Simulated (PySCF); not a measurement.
C₃H₁₀Si₂, SMILES [SiH3][C@@H]1[C@H](C1)[SiH3]. Heavy atoms are numbered as in [SiH3:1][C@H:2]1[CH2:3][C@@H:4]1[SiH3:5]. Hydrogens are named by the atom that carries them.

Coordinates come from a ωB97X-D3(BJ)/def2-SVP optimisation. The structure was generated by enumeration; whether it is a known compound was not checked.

The numbers are results of r2SCAN/def2-TZVP run with PySCF, not measurements.

ESP charges are fitted to the potential on shells at 1.4 to 2.0 van der Waals radii. Atomic charges (e), one atom of each kind:

```csv
atom,Mulliken,meta-Löwdin,IAO,ESP fit
Si1 (SiH3),0.23,0.49,0.63,0.17
C2 (CH),-0.22,-0.33,-0.42,-0.11
C3 (CH2),-0.22,-0.22,-0.27,-0.47
H on Si1,-0.05,-0.10,-0.13,-0.05
H on C2,0.11,0.12,0.15,0.14
H on C3,0.12,0.12,0.15,0.19
```

Computed Mayer and Wiberg (Löwdin basis) orders of the bonds:
| bond | Mayer | Wiberg |
|---|---|---|
| Si1–C2 | 1.01 | 1.14 |
| C2–C3 | 0.95 | 1.24 |
| C2–C4 | 0.89 | 1.19 |
| C3–C4 | 0.95 | 1.24 |
| C4–Si5 | 1.01 | 1.14 |
